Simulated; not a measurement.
Calculated with an electronic-structure code (gas phase, PBE0-D4/def2-TZVP geometries, no zero-point term in ΔE). CBS: MP2 limit from def2 TZ/QZ plus the TZ coupled-cluster correction, frozen cores. DFT in def2-TZVPP. def2 core potentials past Kr. For Te outer-core shells are correlated without core-valence functions, which leaves a few kJ/mol of doubt a bond. One conformer a species, not always the lowest.

`C[SiH2]SB(O)O` + `OB(O)[TeH]` → `C[SiH2][Te]B(O)O` + `OB(O)S`  (ligand exchange at the Si–S bond)

```json
{"level": "PBE-D4", "ΔE (kJ/mol)": "1.0", "difference from CCSD(T)/CBS": "2.9"}
{"level": "r2SCAN-D4", "ΔE (kJ/mol)": "4.0", "difference from CCSD(T)/CBS": "5.9"}
{"level": "ωB97M-V", "ΔE (kJ/mol)": "2.6", "difference from CCSD(T)/CBS": "4.5"}
{"level": "B2PLYP", "ΔE (kJ/mol)": "0.5", "difference from CCSD(T)/CBS": "2.4"}
{"level": "r2SCAN", "ΔE (kJ/mol)": "3.7", "difference from CCSD(T)/CBS": "5.6"}
{"level": "PBE0", "ΔE (kJ/mol)": "-0.3", "difference from CCSD(T)/CBS": "1.6"}
{"level": "HF/def2-TZVPP", "ΔE (kJ/mol)": "-0.3", "difference from CCSD(T)/CBS": "1.6"}
{"level": "CCSD/def2-TZVPP", "ΔE (kJ/mol)": "0.4", "difference from CCSD(T)/CBS": "2.3"}
{"level": "HF/def2-QZVPP", "ΔE (kJ/mol)": "-0.2", "difference from CCSD(T)/CBS": "1.7"}
{"level": "SCS-MP2/def2-QZVPP", "ΔE (kJ/mol)": "-2.4", "difference from CCSD(T)/CBS": "-0.5"}
{"level": "CCSD(T)/CBS", "ΔE (kJ/mol)": "-1.9", "difference from CCSD(T)/CBS": "0"}
```

Largest T1 diagnostic among the species: 0.012.

CCSD(T)/CBS has its own doubt, a few kJ/mol and more with outer-core shells, so smaller differences from it don't rank the levels.

Wall times of runs on species here (7 to 13 atoms): PBE-D4/def2-TZVPP single point (4 runs), 2.2 to 3.8 s each on 2 threads, plus one NVIDIA H100 GPU for 2 of the runs; PBE0-D4/def2-TZVP vibrational analysis (2 runs), 88 to 92 s each on 2 threads. The processor was AMD EPYC 7R13 (where recorded). Some hosts and some GPUs were shared with other jobs. The program was a development build.
